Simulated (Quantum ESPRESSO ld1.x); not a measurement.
The nuclear charge of the plutonium ion Pu2+ is varied continuously with 92 electrons held in [Rn] 5f6. All-electron calculation, Dirac Kohn-Sham, LDA (Slater exchange, Perdew-Zunger correlation), spin-unpolarised, spherical densities, point nucleus; open shells fill j = l - 1/2 first. Program: ld1.x of Quantum ESPRESSO 7.5. By the Hellmann-Feynman theorem dE/dZ = E(electron-nucleus)/Z, the electronic potential at the nucleus.

| Z | E (hartree) | E(electron-nucleus)/Z (hartree) | HOMO | e(HOMO) (eV) | <r> HOMO (bohr) |
|---|---|---|---|---|---|
| 93 | -28864.79 | -804.074 | 5f5/2 | -4.394 | 1.650 |
| 93.5 | -29268.78 | -811.915 | 5f5/2 | -9.418 | 1.482 |
| 94 | -29676.71 | -819.796 | 5f5/2 | -15.522 | 1.377 |
| 94.5 | -30088.59 | -827.731 | 5f5/2 | -22.400 | 1.299 |
| 95 | -30504.45 | -835.728 | 5f5/2 | -29.909 | 1.237 |

The central difference of E at Z = 94 is -819.805 hartree, to compare with the third column; the second derivative is -15.8 hartree.

Time and hardware: 5 timed runs behind this needed 1.8 to 2.4 s of wall time each (median 2.1 s), on one thread (processor not recorded).
